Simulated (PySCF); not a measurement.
Field gradients from PBE0/pcSseg-1 densities (PySCF, non-relativistic) at GFN2-xTB geometries, isolated species, one conformer each; χzz is the principal value of largest magnitude, with Q(14N) = 0.02044 b, Q(17O) = −0.0256 b. Where η is near 1, a small change in the tensor can flip the sign of χzz. GFN2-xTB bond lengths can be off by several hundredths of an ångström, more for odd bonds, and the gradients follow them. The small basis limits the accuracy of the gradients.

(1) Rank these 14N sites by the size of the quadrupole coupling, smallest first.
A. N2 (three-coordinate ring nitrogen) in `[CH3:1][n+:2]1[cH:3][nH:4][cH:5][c:6]1[CH2:7][F:8]`
B. The amide nitrogen of `CC(=O)N1CC=CC1`
C. The amide nitrogen of `C#CC[C@@H](C)C(N)=O`
D. The pyridine-type nitrogen of `CCCc1ccno1`
E. The nitrile nitrogen of `C=C(C)[C@@H](C#N)OC`

(2) These 17O couplings (χzz in MHz, η) are listed in rising order: (-12.43, 1.00); (-10.43, 0.12); (-8.679, 0.13); (-8.241, 0.05); (9.483, 0.06); (9.926, 0.02). Assign them to: the furan-type oxygen of `CNc1ccoc1C`; the furan-type oxygen of `CC(C)c1cocn1`; the ether oxygen of `C=C(C)[C@@H](C#N)OC`; the amide oxygen of `C=C=C(C[C@H](F)Cl)C(N)=O`; the ring oxygen of `CCCc1ccno1`; the amide oxygen of `CC(=O)N1CC=CC1`.

Answers

(1) A (1.771 MHz), C (4.444 MHz), E (4.773 MHz), B (5.153 MHz), D (5.822 MHz).

(2) -12.43 MHz, η 1.00: the ether oxygen of `C=C(C)[C@@H](C#N)OC`; -10.43 MHz, η 0.12: the ring oxygen of `CCCc1ccno1`; -8.679 MHz, η 0.13: the furan-type oxygen of `CNc1ccoc1C`; -8.241 MHz, η 0.05: the furan-type oxygen of `CC(C)c1cocn1`; 9.483 MHz, η 0.06: the amide oxygen of `C=C=C(C[C@H](F)Cl)C(N)=O`; 9.926 MHz, η 0.02: the amide oxygen of `CC(=O)N1CC=CC1`.

All sites together:

| nucleus | site | Vzz (au) | η | χzz (MHz) |
| --- | --- | --- | --- | --- |
| 14N | the nitrile nitrogen of C=C(C)[C@@H](C#N)OC | -0.994 | 0.11 | -4.773 |
| 14N | the pyridine-type nitrogen of CCCc1ccno1 | -1.212 | 0.97 | -5.822 |
| 14N | N2 (three-coordinate ring nitrogen) in [CH3:1][n+:2]1[cH:3][nH:4][cH:5][c:6]1[CH2:7][F:8] | -0.369 | 0.19 | -1.771 |
| 14N | the amide nitrogen of C#CC[C@@H](C)C(N)=O | -0.925 | 0.06 | -4.444 |
| 14N | the amide nitrogen of CC(=O)N1CC=CC1 | -1.073 | 0.18 | -5.153 |
| 17O | the furan-type oxygen of CNc1ccoc1C | 1.443 | 0.13 | -8.679 |
| 17O | the furan-type oxygen of CC(C)c1cocn1 | 1.370 | 0.05 | -8.241 |
| 17O | the ether oxygen of C=C(C)[C@@H](C#N)OC | 2.066 | 1.00 | -12.43 |
| 17O | the amide oxygen of C=C=C(C[C@H](F)Cl)C(N)=O | -1.576 | 0.06 | 9.483 |
| 17O | the ring oxygen of CCCc1ccno1 | 1.733 | 0.12 | -10.43 |
| 17O | the amide oxygen of CC(=O)N1CC=CC1 | -1.650 | 0.02 | 9.926 |

Run times: 8 timed runs behind this (PBE0/pcSseg-1 NMR shielding; inputs of 16 to 17 atoms) took 25 to 69 s of wall time each (median 30 s), on one thread of various Arm Neoverse and Intel Xeon processors (where recorded). Some hosts were shared with other jobs.
